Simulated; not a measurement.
Values are calculated unless marked as measured or tabulated.
The hassium ion Hs3+, configuration [Rn] 5f14 6d4 7s1 (the NIST ground configuration).

Code: a radial shooting solver on a logarithmic mesh with Libxc functionals. Model: scalar-relativistic Kohn-Sham, SCAN, spin-polarised, spherical densities, finite nucleus; open shells are filled with parallel spins first (spin-orbit coupling, left out, can overturn this in heavy ions); meta-GGA in the generalised Kohn-Sham scheme; Fermi nuclear charge, rms radius 5.97 fm (estimated from 0.836 A^(1/3) + 0.57 fm).

Energy parts (eV):
part                       energy
total                 -1157286.86
kinetic                1486486.15
electron-nucleus      -3040420.16
Hartree                 413969.52
exchange-correlation    -17322.37

Orbitals (lengths in bohr, moments of r in powers of bohr; r(90%) holds 90 % of the orbital's charge):
[
 {"orbital": "1s up", "occ.": "1", "eigenvalue (eV)": "-174326.1", "r(90%)": "0.0199"},
 {"orbital": "1s down", "occ.": "1", "eigenvalue (eV)": "-174326.1", "r(90%)": "0.0199"},
 {"orbital": "2s up", "occ.": "1", "eigenvalue (eV)": "-34927.66", "r(90%)": "0.0696"},
 {"orbital": "2s down", "occ.": "1", "eigenvalue (eV)": "-34927.56", "r(90%)": "0.0696"},
 {"orbital": "2p up", "occ.": "3", "eigenvalue (eV)": "-26912.98", "r(90%)": "0.0717"},
 {"orbital": "2p down", "occ.": "3", "eigenvalue (eV)": "-26912.87", "r(90%)": "0.0717"},
 {"orbital": "3s up", "occ.": "1", "eigenvalue (eV)": "-9301.476", "r(90%)": "0.169"},
 {"orbital": "3s down", "occ.": "1", "eigenvalue (eV)": "-9301.434", "r(90%)": "0.169"},
 {"orbital": "3p up", "occ.": "3", "eigenvalue (eV)": "-7145.524", "r(90%)": "0.185"},
 {"orbital": "3p down", "occ.": "3", "eigenvalue (eV)": "-7145.472", "r(90%)": "0.185"},
 {"orbital": "3d up", "occ.": "5", "eigenvalue (eV)": "-5728.204", "r(90%)": "0.175"},
 {"orbital": "3d down", "occ.": "5", "eigenvalue (eV)": "-5728.107", "r(90%)": "0.175"},
 {"orbital": "4s up", "occ.": "1", "eigenvalue (eV)": "-2628.594", "r(90%)": "0.350"},
 {"orbital": "4s down", "occ.": "1", "eigenvalue (eV)": "-2628.440", "r(90%)": "0.350"},
 {"orbital": "4p up", "occ.": "3", "eigenvalue (eV)": "-1928.619", "r(90%)": "0.391"},
 {"orbital": "4p down", "occ.": "3", "eigenvalue (eV)": "-1928.504", "r(90%)": "0.391"},
 {"orbital": "4d up", "occ.": "5", "eigenvalue (eV)": "-1386.262", "r(90%)": "0.413"},
 {"orbital": "4d down", "occ.": "5", "eigenvalue (eV)": "-1386.113", "r(90%)": "0.413"},
 {"orbital": "4f up", "occ.": "7", "eigenvalue (eV)": "-868.5839", "r(90%)": "0.408"},
 {"orbital": "4f down", "occ.": "7", "eigenvalue (eV)": "-868.4245", "r(90%)": "0.408"},
 {"orbital": "5s up", "occ.": "1", "eigenvalue (eV)": "-676.2710", "r(90%)": "0.686"},
 {"orbital": "5s down", "occ.": "1", "eigenvalue (eV)": "-675.8938", "r(90%)": "0.687"},
 {"orbital": "5p up", "occ.": "3", "eigenvalue (eV)": "-447.2201", "r(90%)": "0.791"},
 {"orbital": "5p down", "occ.": "3", "eigenvalue (eV)": "-446.9815", "r(90%)": "0.791"},
 {"orbital": "5d up", "occ.": "5", "eigenvalue (eV)": "-253.1302", "r(90%)": "0.917"},
 {"orbital": "5d down", "occ.": "5", "eigenvalue (eV)": "-252.9007", "r(90%)": "0.916"},
 {"orbital": "5f up", "occ.": "7", "eigenvalue (eV)": "-75.4610", "r(90%)": "1.23"},
 {"orbital": "5f down", "occ.": "7", "eigenvalue (eV)": "-74.7958", "r(90%)": "1.21"},
 {"orbital": "6s up", "occ.": "1", "eigenvalue (eV)": "-136.3003", "r(90%)": "1.45"},
 {"orbital": "6s down", "occ.": "1", "eigenvalue (eV)": "-134.8650", "r(90%)": "1.45"},
 {"orbital": "6p up", "occ.": "3", "eigenvalue (eV)": "-79.5281", "r(90%)": "1.84"},
 {"orbital": "6p down", "occ.": "3", "eigenvalue (eV)": "-77.2410", "r(90%)": "1.82"},
 {"orbital": "6d up", "occ.": "4", "eigenvalue (eV)": "-35.5903", "r(90%)": "2.65"},
 {"orbital": "7s up", "occ.": "1", "eigenvalue (eV)": "-34.8037", "r(90%)": "3.32"}
]

The highest occupied level is 7s up at -34.804 eV. The spin density at the nucleus is 1383 e/bohr^3 (1s 3, 2s -1, 3s 4, 4s 17, 5s 16, 6s -151, 7s 1495). The electron density at the nucleus is 2.819e+07 e/bohr^3 (large components only). The density falls to 0.001 e/bohr^3 at r = 3.74 bohr.

Empty levels of this run are not shown, since the potential may be unsettled where no density lies.

Run time: the run behind this took 0.31 s (wall time) on one thread (processor not recorded).
